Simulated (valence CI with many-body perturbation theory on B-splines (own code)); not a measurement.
# Ac67+: calculated level list

Level of theory: valence CI with perturbative core correlation (CI+MBPT): four valence electrons over a frozen Dirac-Fock core [Ar], radial functions for each j: 9 s, 9 p, 10 d, 8 f, 5 g, 3 h, 1 i, with the one-electron correlation potential Σ1, the two-electron term Σ2, the three-electron term Σ3, Breit, model QED; selected CI, second order for the rest (own B-spline code, finite nucleus).

No measured spectrum was set against this ion. As an estimate, large intervals hold to a few tenths of a per cent, small ones and those within an open d or f shell to about a per cent. The list stops below the first excitations out of the core. Only levels of the ground parity were solved; by the run's estimate the other parity begins above the list, which can be wrong where configurations are misplaced.

Levels 1 to 5 of 5, with energies above the lowest level, (3d3/2^4) J=0. "Leading %" is the weight of the configuration and term that name the level; weights of strongly mixed levels are sums over their largest components and can fall short. In the jj column 3d3/2^4 stands for four electrons in 3d with j = 3/2. Lifetimes count E1, E2, E3, M1 and M2 decay at the calculated energies, and are blank where another channel may lead or the interval is too uncertain; long ones can be off by a factor of two.

| No. | Configuration | Term | J | E (cm⁻¹) | Leading % | Leading jj | Lifetime | g |
| --- | --- | --- | --- | --- | --- | --- | --- | --- |
| 1 | 3d⁴ | ³P | 0 | 0 | 62 | 3d3/2^4 (100 %) |  |  |
| 2 | 3d⁴ | ⁵D | 1 | 1313900 | 53 | 3d3/2^3 3d5/2 (100 %) | 19.4 ns | 1.484 |
| 3 | 3d⁴ | ³F | 4 | 1425300 | 27 | 3d3/2^3 3d5/2 (100 %) |  | 1.042 |
| 4 | 3d⁴ | ⁵D | 2 | 1476000 | 24 | 3d3/2^3 3d5/2 (99 %) | 15.7 μs | 1.160 |
| 5 | 3d⁴ | ³F | 3 | 1506200 | 32 | 3d3/2^3 3d5/2 (99 %) |  | 1.082 |

The ionisation energy to 3d³ ²D3/2 of the next ion comes out as 7950.9 eV (NIST: 7950 ± 40 eV (theoretical)). All 5 levels together are meant to be complete up to 2498800 cm⁻¹.

The run behind this took 1.9 min of wall time on one thread of Arm Neoverse N1. The host was shared, so the time is rough.
